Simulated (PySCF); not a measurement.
# Distorted geometries of Ra(NH2)2

Ra(NH2)2 (singlet). PySCF 2.14.0, RKS B3LYP, Ra CRENBL with ECP78, N def2-SVP, H def2-SVP; non-relativistic Hamiltonian with scalar-relativistic core potentials where named; density fitting; no spin-orbit coupling. Relaxed geometry:

```xyz
7

Ra   -1.3471    0.1547    0.0099
N     0.1673   -0.1303    1.9994
H     1.1853   -0.2557    1.9702
H    -0.0396   -0.1404    3.0042
N     0.1586    0.0772   -2.0030
H     1.1798   -0.0170   -1.9728
H    -0.0436    0.1105   -3.0079
```

Order these distorted geometries by energy above the relaxed one, lowest first.
A.
```xyz
7

Ra   -1.3514    0.0917    0.0229
N     0.1282   -0.1111    1.9939
H     1.2019   -0.2157    1.9535
H     0.0337   -0.1182    3.0159
N     0.1244    0.0951   -1.9766
H     1.1612   -0.0861   -1.9564
H    -0.0374    0.1432   -3.0532
```
B.
```xyz
7

Ra   -1.4431    0.0506   -0.0971
N     0.0527   -0.0702    2.1965
H     1.2803   -0.0115    1.8159
H     0.0502   -0.1855    3.0270
N     0.0246   -0.0124   -2.0212
H     1.2049    0.1095   -2.0770
H     0.0911   -0.0815   -2.8441
```
C.
```xyz
7

Ra   -1.4425    0.1344   -0.0491
N     0.1707   -0.1185    1.9687
H     1.3030   -0.1888    1.9696
H    -0.0281   -0.0758    3.0270
N     0.1796    0.0306   -1.9566
H     1.1912   -0.0498   -1.9836
H    -0.1132    0.0668   -2.9759
```

A (0.17 eV), C (0.32 eV), B (4.15 eV).

Which forces (eV/Å) act in the one that lies 0.32 eV up?


```
Ra   0.65 -0.11  0.54
N    2.35  0.00  1.32
H   -3.21  0.18 -0.06
H    0.33 -0.09 -1.72
N   -0.97  0.11 -1.17
H    0.37 -0.04 -0.08
H    0.49 -0.05  1.18
```
Forces carry noise of the integration grid, about 0.01 to 0.03 eV/Å.

Time and hardware: 4 timed runs behind this (inputs of 7 atoms) needed 2.4 to 94 s of wall time each, on 2 threads of Arm Neoverse V1. The hosts were shared with other jobs.
